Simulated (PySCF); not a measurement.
A series of related molecules.

All values: PBE0/pcSseg-1 (PySCF) at GFN2-xTB geometries, gas phase, one conformer each.

(1) Rank by the lowest Hirshfeld charge on any atom, highest value first.
A. `N[Si@H]1C=CCO1`
B. `C1=C[Si@@H](NC2CCC2)OC1`
C. `CC(=O)N[Si@H]1C=CCO1`

(2) Rank by the lowest IAO charge on any atom, highest value first.
A. `O=CN[Si@@H]1C=CCO1`
B. `CCN[Si@@H]1C=CCO1`
C. `N[Si@H]1C=CCO1`

(3) Rank by dipole moment, lowest first.
A. `[CH:1]1=[CH:2][Si@H:3]([NH:4][CH:5]2[CH2:6][CH2:7]2)[O:8][CH2:9]1` with C2–Si3–N4–C5 91°, Si3–N4–C5–C6 105°
B. `[CH3:1][CH2:2][NH:3][Si@@H:4]1[CH:5]=[CH:6][CH2:7][O:8]1` with C1–C2–N3–Si4 82°, C2–N3–Si4–C5 -85°
C. `[O:1]=[CH:2][NH:3][Si@@H:4]1[CH:5]=[CH:6][CH2:7][O:8]1` with O1–C2–N3–Si4 4°, C2–N3–Si4–C5 -82°, N3–Si4–C5–C6 -116°, C5–C6–C7–O8 5°, C6–C7–O8–Si4 -11°, N3–Si4–O8–C7 132°
D. `[CH3:1][C:2](=[O:3])[NH:4][Si@H:5]1[CH:6]=[CH:7][CH2:8][O:9]1` with C1–C2–N4–Si5 175°, C2–N4–Si5–C6 81°, N4–Si5–C6–C7 116°, C6–C7–C8–O9 -6°, C7–C8–O9–Si5 12°, N4–Si5–O9–C8 -133°
E. `[CH3:1][CH:2]([CH3:3])[NH:4][Si@@H:5]1[CH:6]=[CH:7][CH2:8][O:9]1` with C1–C2–N4–Si5 88°, C2–N4–Si5–C6 -91°

Results:

(1) B (-0.239 e), C (-0.269 e), A (-0.323 e).

(2) A (-0.654 e), B (-0.675 e), C (-0.858 e).

(3) A (0.75 D), E (1.63 D), B (1.82 D), D (2.93 D), C (3.17 D).

All values together:

```csv
SMILES,change,formula,μ (D),HOMO (eV),LUMO (eV),lowest IAO charge (e),highest IAO charge (e),lowest Hirshfeld charge (e),highest Hirshfeld charge (e)
N[Si@H]1C=CCO1,parent,C3H7NOSi,0.78,-7.31,0.06,-0.858 (N),+1.235 (Si),-0.323 (N),+0.433 (Si)
CC(=O)N[Si@H]1C=CCO1,H on N replaced by COCH3,C5H9NO2Si,2.93,-7.49,-0.18,-0.656 (O),+1.228 (Si),-0.269 (O),+0.427 (Si)
CCCN[Si@@H]1C=CCO1,H on N replaced by nPr,C6H13NOSi,1.88,-6.76,-0.06,-0.674 (N),+1.204 (Si),-0.238 (N),+0.421 (Si)
C=CCN[Si@@H]1C=CCO1,H on N replaced by allyl,C6H11NOSi,1.68,-6.87,-0.14,-0.671 (N),+1.206 (Si),-0.238 (N),+0.421 (Si)
C1=C[Si@@H](NC2CCC2)OC1,H on N replaced by cBu,C7H13NOSi,1.70,-6.62,-0.04,-0.668 (N),+1.216 (Si),-0.239 (N),+0.423 (Si)
CN[Si@@H]1C=CCO1,H on N replaced by CH3,C4H9NOSi,1.74,-6.70,-0.02,-0.678 (N),+1.216 (Si),-0.243 (N),+0.422 (Si)
CCN[Si@@H]1C=CCO1,H on N replaced by C2H5,C5H11NOSi,1.82,-6.76,-0.04,-0.675 (N),+1.208 (Si),-0.240 (N),+0.421 (Si)
CC(C)N[Si@@H]1C=CCO1,H on N replaced by iPr,C6H13NOSi,1.63,-6.74,-0.01,-0.677 (N),+1.208 (Si),-0.236 (O),+0.420 (Si)
C1=C[Si@H](NC2CC2)OC1,H on N replaced by cPr,C6H11NOSi,0.75,-6.31,0.04,-0.678 (N),+1.234 (Si),-0.242 (N),+0.429 (Si)
O=CN[Si@@H]1C=CCO1,H on N replaced by CHO,C4H7NO2Si,3.17,-7.62,-0.32,-0.654 (O),+1.226 (Si),-0.269 (O),+0.438 (Si)
```

Conformers: `[NH2:1][Si@H:2]1[CH:3]=[CH:4][CH2:5][O:6]1` with H–N1–Si2–C3 -135° and 90°; `[CH3:1][C:2](=[O:3])[NH:4][Si@H:5]1[CH:6]=[CH:7][CH2:8][O:9]1` with C1–C2–N4–Si5 175°, C2–N4–Si5–C6 81°, N4–Si5–C6–C7 116°, C6–C7–C8–O9 -6°, C7–C8–O9–Si5 12°, N4–Si5–O9–C8 -133°; `[CH3:1][CH2:2][CH2:3][NH:4][Si@@H:5]1[CH:6]=[CH:7][CH2:8][O:9]1` with C1–C2–C3–N4 62°, C2–C3–N4–Si5 72°, C3–N4–Si5–C6 -87°; `[CH2:1]=[CH:2][CH2:3][NH:4][Si@@H:5]1[CH:6]=[CH:7][CH2:8][O:9]1` with C1–C2–C3–N4 124°, C2–C3–N4–Si5 81°, C3–N4–Si5–C6 -85°; `[CH:1]1=[CH:2][Si@@H:3]([NH:4][CH:5]2[CH2:6][CH2:7][CH2:8]2)[O:9][CH2:10]1` with C2–Si3–N4–C5 -82°, Si3–N4–C5–C6 -163°, C1–C2–Si3–N4 -117°, N4–C5–C6–C7 -133°, C5–C6–C7–C8 11°, C6–C7–C8–C5 -11°; `[CH3:1][NH:2][Si@@H:3]1[CH:4]=[CH:5][CH2:6][O:7]1` with C1–N2–Si3–C4 -87°; `[CH3:1][CH2:2][NH:3][Si@@H:4]1[CH:5]=[CH:6][CH2:7][O:8]1` with C1–C2–N3–Si4 82°, C2–N3–Si4–C5 -85°; `[CH3:1][CH:2]([CH3:3])[NH:4][Si@@H:5]1[CH:6]=[CH:7][CH2:8][O:9]1` with C1–C2–N4–Si5 88°, C2–N4–Si5–C6 -91°; `[CH:1]1=[CH:2][Si@H:3]([NH:4][CH:5]2[CH2:6][CH2:7]2)[O:8][CH2:9]1` with C2–Si3–N4–C5 91°, Si3–N4–C5–C6 105°; `[O:1]=[CH:2][NH:3][Si@@H:4]1[CH:5]=[CH:6][CH2:7][O:8]1` with O1–C2–N3–Si4 4°, C2–N3–Si4–C5 -82°, N3–Si4–C5–C6 -116°, C5–C6–C7–O8 5°, C6–C7–O8–Si4 -11°, N3–Si4–O8–C7 132°.

Problem. Give the shifts from the parent, `N[Si@H]1C=CCO1`.

Solution. 
```tsv
SMILES	change in μ (D)	change in HOMO (eV)	change in LUMO (eV)
CC(=O)N[Si@H]1C=CCO1	+2.15	-0.18	-0.24
CCCN[Si@@H]1C=CCO1	+1.10	+0.55	-0.12
C=CCN[Si@@H]1C=CCO1	+0.90	+0.44	-0.20
C1=C[Si@@H](NC2CCC2)OC1	+0.92	+0.69	-0.10
CN[Si@@H]1C=CCO1	+0.96	+0.61	-0.08
CCN[Si@@H]1C=CCO1	+1.04	+0.55	-0.10
CC(C)N[Si@@H]1C=CCO1	+0.85	+0.57	-0.07
C1=C[Si@H](NC2CC2)OC1	-0.03	+1.00	-0.02
O=CN[Si@@H]1C=CCO1	+2.39	-0.31	-0.38
```

Run times: 10 timed runs behind this (PBE0/pcSseg-1 NMR shielding; inputs of 13 to 23 atoms) took 28 s to 1.8 min of wall time each (median 74 s), on one thread of Arm Neoverse N1. The hosts were shared with other jobs.
